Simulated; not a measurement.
Species: Hf2+. Configuration: [Xe] 4f14 5d2 (the NIST ground configuration).

Method: Dirac Kohn-Sham, XLYP, spin-unpolarised, spherical densities, point nucleus; open shells fill j = l - 1/2 first; computed with a radial shooting solver on a logarithmic mesh with Libxc functionals.

Energy parts (eV):
| part | energy |
|---|---|
| total | -410857.33 |
| kinetic | 459711.83 |
| electron-nucleus | -1022239.75 |
| Hartree | 160138.64 |
| exchange-correlation | -8468.06 |

Orbitals (lengths in bohr, moments of r in powers of bohr; <r^-3> diverges for s and p1/2):
1s1/2: occ. 2; eigenvalue (eV) -65227.36
2s1/2: occ. 2; eigenvalue (eV) -11160.08
2p1/2: occ. 2; eigenvalue (eV) -10658.82
2p3/2: occ. 4; eigenvalue (eV) -9466.344; <r^-3> 14850
3s1/2: occ. 2; eigenvalue (eV) -2553.925
3p1/2: occ. 2; eigenvalue (eV) -2331.867
3p3/2: occ. 4; eigenvalue (eV) -2076.332; <r^-3> 3320
3d3/2: occ. 4; eigenvalue (eV) -1700.746; <r^-3> 571.4
3d5/2: occ. 6; eigenvalue (eV) -1645.018; <r^-3> 490.6
4s1/2: occ. 2; eigenvalue (eV) -526.1152
4p1/2: occ. 2; eigenvalue (eV) -435.1815
4p3/2: occ. 4; eigenvalue (eV) -376.6696; <r^-3> 760.2
4d3/2: occ. 4; eigenvalue (eV) -227.3142; <r^-3> 113.5
4d5/2: occ. 6; eigenvalue (eV) -216.6015; <r^-3> 95.47
4f5/2: occ. 6; eigenvalue (eV) -32.4608; <r^-3> 16.00
4f7/2: occ. 8; eigenvalue (eV) -30.7158; <r^-3> 15.22
5s1/2: occ. 2; eigenvalue (eV) -81.6136
5p1/2: occ. 2; eigenvalue (eV) -55.8957
5p3/2: occ. 4; eigenvalue (eV) -48.1044; <r^-3> 98.95
5d3/2: occ. 2; eigenvalue (eV) -16.9537; <r^-3> 6.164
5d5/2: occ. 0; eigenvalue (eV) -16.3932; <r^-3> 5.024
6s1/2: occ. 0; eigenvalue (eV) -17.6722
6p1/2: occ. 0; eigenvalue (eV) -12.8631
6p3/2: occ. 0; eigenvalue (eV) -11.9937; <r^-3> 11.50

The highest occupied level is 5d3/2 at -16.954 eV. The configuration is held as typed, so some empty levels lie below it. Summed over all electrons, <r^2> = 40.36 bohr^2, which gives a Langevin (diamagnetic) susceptibility term of -32 x 10^-6 cm^3/mol.

Time and hardware: the run behind this took 0.24 s on one thread (processor not recorded).
